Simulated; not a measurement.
All-electron atom: Fm+ in [Rn] 5f12 7s1.

All-electron calculation, non-relativistic Kohn-Sham, LB94 model potential, spin-polarised, spherical densities, point nucleus; open shells are filled with parallel spins first (spin-orbit coupling, left out, can overturn this in heavy ions); relativity is left out, which matters for an element this heavy. Program: a radial shooting solver on a logarithmic mesh with Libxc functionals.

Energy parts (hartree):
kinetic: 31336.7465
electron-nucleus: -74314.3449
Hartree: 12190.6208
(The LB94 potential has no energy functional, so no total or exchange-correlation energy is given.)

Orbitals (lengths in bohr, moments of r in powers of bohr; r(max) is where P^2 peaks):
| orbital | occ. | eigenvalue (hartree) | <r^4> | r(max) |
|---|---|---|---|---|
| 1s up | 1 | -4399.377 | 2.333e-07 | 0.01004 |
| 1s down | 1 | -4399.377 | 2.333e-07 | 0.01004 |
| 2s up | 1 | -776.8264 | 0.00003598 | 0.05415 |
| 2s down | 1 | -776.8268 | 0.00003598 | 0.05415 |
| 2p up | 3 | -754.0841 | 0.00002216 | 0.04185 |
| 2p down | 3 | -754.0844 | 0.00002216 | 0.04185 |
| 3s up | 1 | -201.5635 | 0.001125 | 0.1456 |
| 3s down | 1 | -201.5562 | 0.001125 | 0.1456 |
| 3p up | 3 | -190.1354 | 0.0009666 | 0.1361 |
| 3p down | 3 | -190.1293 | 0.0009665 | 0.1361 |
| 3d up | 5 | -168.6944 | 0.0006053 | 0.1056 |
| 3d down | 5 | -168.6911 | 0.0006052 | 0.1056 |
| 4s up | 1 | -53.37144 | 0.02046 | 0.3145 |
| 4s down | 1 | -53.36866 | 0.02046 | 0.3145 |
| 4p up | 3 | -47.91180 | 0.02063 | 0.3104 |
| 4p down | 3 | -47.90857 | 0.02064 | 0.3105 |
| 4d up | 5 | -37.67050 | 0.02044 | 0.2968 |
| 4d down | 5 | -37.66589 | 0.02045 | 0.2968 |
| 4f up | 7 | -23.34955 | 0.01839 | 0.2470 |
| 4f down | 7 | -23.34205 | 0.01840 | 0.2470 |
| 5s up | 1 | -11.81838 | 0.3351 | 0.6316 |
| 5s down | 1 | -11.80048 | 0.3342 | 0.6313 |
| 5p up | 3 | -9.59914 | 0.3952 | 0.6468 |
| 5p down | 3 | -9.57970 | 0.3940 | 0.6465 |
| 5d up | 5 | -5.65686 | 0.6029 | 0.6834 |
| 5d down | 5 | -5.63405 | 0.6004 | 0.6831 |
| 5f up | 7 | -1.00868 | 3.050 | 0.7958 |
| 5f down | 5 | -0.98036 | 3.215 | 0.7946 |
| 6s up | 1 | -1.91079 | 9.360 | 1.358 |
| 6s down | 1 | -1.88255 | 9.784 | 1.360 |
| 6p up | 3 | -1.30270 | 15.84 | 1.492 |
| 6p down | 3 | -1.28387 | 17.31 | 1.500 |
| 6d up | 0 | -0.47430 | 92.42 | 2.022 |
| 6d down | 0 | -0.49697 | 113.5 | 2.117 |
| 7s up | 1 | -0.42537 | 419.7 | 3.417 |
| 7s down | 0 | -0.48074 | 378.7 | 3.452 |
| 7p up | 0 | -0.31242 | 946.7 | 4.248 |
| 7p down | 0 | -0.36106 | 752.7 | 4.122 |

The highest occupied level is 7s up at -11.575 eV. The configuration is held as typed, so some empty levels lie below it. The density falls to 0.001 e/bohr^3 at r = 4.50 bohr. For comparison, the ionisation energy in NIST's Atomic Spectra Database is 12.4 eV (semi-empirical). In exact Kohn-Sham theory the highest level is minus the ionisation energy, but local and semilocal functionals leave it too shallow, through self-interaction and a potential that decays too fast; potentials with the right tail come closer. The electron density at the nucleus is 7.24e+05 e/bohr^3. The spin density at the nucleus is 15.87 e/bohr^3 (1s 0.04, 2s 0.03, 3s -0.57, 4s 0.92, 5s -1.31, 6s 1.69, 7s 15.07).

Run time: the run behind this took 0.3 s of wall time on one thread (processor not recorded).
